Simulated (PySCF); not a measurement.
Lowest empty level (eV) of eight compounds of closed-shell metals: PBE beside B3LYP, computed with PySCF for isolated molecules in the bases named; differences from unrounded values. The eight are the first of their class met in an unordered collection, after screening for sound electronic states; none was chosen by its value. Each molecule has one DFT geometry for both levels.

| molecule | basis | B3LYP | PBE | difference |
|---|---|---|---|---|
| GaClBr₂, SMILES [Ga]([Cl])([Br])[Br] | def2-TZVP | -2.49 | -3.07 | -0.58 |
| Al(Me)(SH)2 (CH₅AlS₂), SMILES [SH][Al]([SH])[CH3] | def2-TZVP | -0.75 | -1.33 | -0.58 |
| Ga(Cl)2(SH) (Cl₂GaHS), SMILES [SH][Ga]([Cl])[Cl] | def2-TZVP | -2.08 | … | … |
| Ga(H)2(Me)(PH3) (CH8GaP), SMILES P.[GaH2][CH3] (of its parts, which are bonded in the computed structure), neutral, multiplicity 1 | def2-TZVP | -0.38 | -1.04 | -0.66 |
| Ga(H)(Me)2 (C2H7Ga), SMILES [GaH]([CH3])[CH3] | def2-TZVPD | -1.24 | … | … |
| Al(H)2(F)(HNMe2) (C2H9AlFN), SMILES CNC.[F][AlH2] (of its parts, which are bonded in the computed structure), neutral, multiplicity 1 | def2-TZVP | -0.05 | -0.58 | -0.52 |
| Ga(Cl)(OH)2(SH2) (ClGaH4O2S), SMILES S.[Cl][Ga]([OH])[OH] (of its parts, which are bonded in the computed structure), neutral, multiplicity 1 | def2-TZVP | -0.81 | -1.46 | -0.65 |
| CH6AlFGe, SMILES [GeH3][Al]([CH3])[F] | def2-TZVP | -1.58 | … | … |

**Question.** Complete the blanks. (An estimate is asked for; the answer gives what the named calculation found.)

**Answer.** 
- CH6AlFGe, SMILES [GeH3][Al]([CH3])[F], PBE: -2.11
- CH6AlFGe, SMILES [GeH3][Al]([CH3])[F], difference: -0.54
- Ga(H)(Me)2 (C2H7Ga), SMILES [GaH]([CH3])[CH3], PBE: -1.77
- Ga(H)(Me)2 (C2H7Ga), SMILES [GaH]([CH3])[CH3], difference: -0.52
- Ga(Cl)2(SH) (Cl₂GaHS), SMILES [SH][Ga]([Cl])[Cl], PBE: -2.69
- Ga(Cl)2(SH) (Cl₂GaHS), SMILES [SH][Ga]([Cl])[Cl], difference: -0.61

PBE lies below B3LYP in 8 and above it in 0 of the eight; the mean signed difference is -0.58 and the largest -0.66 eV.
